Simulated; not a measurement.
Harmonic frequencies (cm⁻¹) at PBE0-D4/def2-TZVP from the program: 166, 194, 247, 313, 464, 536, 619, 641, 908, 949, 1014, 1057, 1110, 1298, 1401, 1463, 1464, 1493, 2088, 3052, 3118, 3133, 3152, 3210.

(1) Which molecule is it?
A. `CC1(Cl)C=C1`
B. `ClC1C=CC1`
C. `C=C=C(C)Cl`
D. `[CH3][Al]1[BH][SiH2]1`

Answers

(1) C.

Wall-clock times of runs on species here: PBE0-D4/def2-TZVP vibrational analysis (4 runs), 2.1 to 3.1 min each. They ran on 2 to 4 threads of various AMD EPYC and Arm Neoverse processors (where recorded). Some shared hosts; development build.
